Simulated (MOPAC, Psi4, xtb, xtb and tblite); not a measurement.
Torsional profile of C11H9N, SMILES c1ccc(-c2ccccn2)cc1. Scanned: dihedral C3–C4–C5–N10; all other coordinates were relaxed at GFN2-xTB. Points at φ and −φ are mirror images. Heavy atoms are numbered in the order of the SMILES c1ccc(-c2ccccn2)cc1, hydrogens after them in the order of the atoms that carry them; the mirror image has the same energies with the sign of each dihedral reversed.

Methods: PM6, restricted, heats of formation // GFN2-xTB (MOPAC); GFN1-xTB // GFN2-xTB (xtb); GFN2-xTB (xtb and tblite); PBE-D3(BJ)/def2-SVP // GFN2-xTB (Psi4).

Energies relative to the lowest point of each profile, in kcal/mol; the last columns give the difference from PBE-D3(BJ):

```csv
φ / °,PM6,GFN1-xTB,GFN2-xTB,PBE-D3(BJ)/def2-SVP,PM6 − PBE-D3(BJ)/def2-SVP,GFN1-xTB − PBE-D3(BJ)/def2-SVP,GFN2-xTB − PBE-D3(BJ)/def2-SVP
-160,0.5,0.0,0.0,0.2,0.4,-0.2,-0.2
-140,0.0,0.6,0.2,1.3,-1.3,-0.7,-1.1
-120,0.1,2.1,1.4,3.5,-3.4,-1.4,-2.1
-100,0.4,3.4,2.6,5.6,-5.2,-2.3,-3.0
-80,0.4,3.3,2.6,5.6,-5.2,-2.3,-3.0
-60,0.1,2.1,1.4,3.6,-3.5,-1.5,-2.2
-40,0.0,0.7,0.2,1.3,-1.3,-0.7,-1.1
-20,0.5,0.0,0.0,0.2,0.3,-0.2,-0.2
0,1.0,0.0,0.3,0.0,1.0,0.0,0.3
20,0.5,0.0,0.0,0.2,0.3,-0.2,-0.2
40,0.0,0.7,0.2,1.3,-1.3,-0.7,-1.1
60,0.1,2.1,1.4,3.6,-3.5,-1.5,-2.2
80,0.4,3.3,2.6,5.6,-5.2,-2.3,-3.0
100,0.4,3.4,2.6,5.6,-5.2,-2.3,-3.0
120,0.1,2.1,1.4,3.5,-3.4,-1.4,-2.1
140,0.0,0.6,0.2,1.3,-1.3,-0.7,-1.1
160,0.5,0.0,0.0,0.2,0.4,-0.2,-0.2
180,1.0,0.0,0.3,0.0,1.0,0.0,0.3
```

PM6 is furthest from PBE-D3(BJ)/def2-SVP at -100 (-5.2 kcal/mol, below); its mean absolute difference over the points is 2.4 kcal/mol.

GFN1-xTB is furthest from PBE-D3(BJ)/def2-SVP at -80 (-2.3 kcal/mol, below); its mean absolute difference over the points is 1.0 kcal/mol.

GFN2-xTB is furthest from PBE-D3(BJ)/def2-SVP at -80 (-3.0 kcal/mol, below); its mean absolute difference over the points is 1.5 kcal/mol.
